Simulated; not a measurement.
Reactions of CF₃HfNO, SMILES `O=C=[N][Hf]([F])([F])[F]`.

Program: an electronic-structure code. Geometries: PBE0-D4/def2-TZVP. ΔE: electronic, gas phase. CCSD(T)/CBS is the MP2 limit (def2-TZVPP, def2-QZVPP) plus CCSD(T) − MP2 in def2-TZVPP, frozen cores. This one scheme is used for every species. DFT in def2-TZVPP. Elements past krypton have def2 core potentials. For Hf, I, In outer-core shells are correlated without core-valence functions, which leaves a few kJ/mol of doubt a bond. One conformer a species, not always the lowest. Close contacts that the SMILES don't draw, and that count in the energies: F···In 2.52 Å in `[F][In]([F])[O]CC(F)(F)F`.

```
                                                                                                         reaction  CCSD(T)/CBS(def2) (kJ/mol)
                                             `O=C=[N][Hf]([F])([F])[F]` + H₂S → `[F][Hf]([F])([F])[SH]` + `N=C=O`                          45
`O=C=[N][Hf]([F])([F])[F]` + `[F][In]([F])[O]CC(F)(F)F` → `FC(F)(F)C[O][Hf]([F])([F])[F]` + `O=C=[N][In]([F])[F]`                           ?
                         `O=C=[N][Hf]([F])([F])[F]` + `CO[SiH](F)S` → `[F][Hf]([F])([F])[SH]` + `CO[SiH](F)N=C=O`                          -4
                        `O=C=[N][Hf]([F])([F])[F]` + `C[Si](F)(F)I` → `[F][Hf]([F])([F])[I]` + `C[Si](F)(F)N=C=O`                         -37
```

Question: Fill in the missing values. (Best estimate.)

Answer: the program gave: `O=C=[N][Hf]([F])([F])[F]` + `[F][In]([F])[O]CC(F)(F)F` → `FC(F)(F)C[O][Hf]([F])([F])[F]` + `O=C=[N][In]([F])[F]`: -22.5 kJ/mol.

Largest T1 diagnostic: 0.018, for `N=C=O`.

Wall-clock times of runs on species here (3 to 12 atoms): PBE0-D4/def2-TZVPP single point (12 runs), 0.25 to 27 s each on 2 to 4 threads, plus one NVIDIA H100 GPU for 3 of the runs; PBE0-D4/def2-TZVP vibrational analysis (12 runs), 2.9 s to 4.4 min each on 2 to 4 threads, plus one NVIDIA H100 GPU for 3 of the runs. They ran on various AMD EPYC, Arm Neoverse and Intel Xeon processors (where recorded). Some hosts and some GPUs were shared, so the times are rough. The program was a development build.
